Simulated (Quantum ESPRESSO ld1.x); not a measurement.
Problem. Ac2+, configuration [Rn] 7s0.75 7p0.25 (fractional occupations, a model configuration). Method: Dirac Kohn-Sham, revPBE, spin-unpolarised, spherical densities, point nucleus; open shells fill j = l - 1/2 first; computed with ld1.x of Quantum ESPRESSO 7.5. Some entries of the table are withheld. Estimate them.

| orbital | occ. | eigenvalue (eV) | <r^2> (bohr^2) |
|---|---|---|---|
| 1s1/2 | 2 | -106908 | 0.0002867 |
| 2s1/2 | 2 | -19725.8 | 0.004250 |
| 2p1/2 | 2 | -18995.2 | 0.002950 |
| 2p3/2 | 4 | -15744.0 | 0.004120 |
| 3s1/2 | 2 | -4928.50 | 0.02749 |
| 3p1/2 | 2 | (1) | 0.02479 |
| 3p3/2 | 4 | (2) | 0.03097 |
| 3d3/2 | 4 | -3328.28 | 0.02335 |
| 3d5/2 | 6 | -3175.20 | 0.02500 |
| 4s1/2 | 2 | -1235.14 | 0.1287 |
| 4p1/2 | 2 | -1088.04 | 0.1290 |
| 4p3/2 | 4 | -897.872 | 0.1575 |
| 4d3/2 | 4 | -662.391 | 0.1587 |
| 4d5/2 | 6 | -627.156 | 0.1680 |
| 4f5/2 | 6 | -318.621 | 0.1665 |
| 4f7/2 | 8 | -309.747 | 0.1714 |
| 5s1/2 | 2 | -275.876 | 0.5712 |
| 5p1/2 | 2 | -220.615 | 0.6285 |
| 5p3/2 | 4 | -177.996 | 0.7696 |
| 5d3/2 | 4 | -97.6578 | 1.015 |
| 5d5/2 | 6 | -91.4866 | 1.079 |
| 6s1/2 | 2 | (3) | 2.841 |
| 6p1/2 | 2 | -39.0587 | 3.584 |
| 6p3/2 | 4 | -32.1417 | 4.499 |
| 6d3/2 | 0 | -14.6832 | (4) |
| 7s1/2 | 0.75 | -14.6260 | 15.35 |
| 6d5/2 | 0 | -14.0964 | (5) |
| 7p1/2 | 0.25 | -11.0801 | 21.26 |
| 7p3/2 | 0 | -9.9644 | 25.57 |

Solution. 
(1) 3p1/2 eigenvalue (eV): -4598.04
(2) 3p3/2 eigenvalue (eV): -3855.59
(3) 6s1/2 eigenvalue (eV): -54.4791
(4) 6d3/2 <r^2> (bohr^2): 9.177
(5) 6d5/2 <r^2> (bohr^2): 9.817

The run behind this needed 2 s of wall time on one thread (processor not recorded).
